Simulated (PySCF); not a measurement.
Excitations are Tamm–Dancoff values on a coarser integration grid. The basis has no diffuse functions, so Rydberg states are missing or too high.

Cartesian coordinates (Å):
```xyz
6

B     -0.5572    -0.0048     0.1010
C      0.8811     0.0043    -0.0070
B      2.3306     0.2052    -0.8015
O      2.0292    -0.1802     0.5600
H     -1.1406    -0.9912    -0.2315
H     -1.1153     1.0210     0.3449
```
Charge 0, spin multiplicity 1.

Task: What brightest of the four lowest singlets (TDA), S1–T1 gap (TDA), T1 excitation (TDA), S1 excitation (TDA) and vertical ionisation energy (Delta-SCF) does r2SCAN-D4/def2-TZVP in PySCF 2.14.0 give?

Result: 
The brightest of the four lowest singlets (TDA) is 3.97 eV. The S1–T1 gap (TDA) is 0.36 eV. The T1 excitation (TDA) is 1.47 eV, the S1 excitation (TDA) is 1.83 eV and the vertical ionisation energy (Delta-SCF) is 8.49 eV.
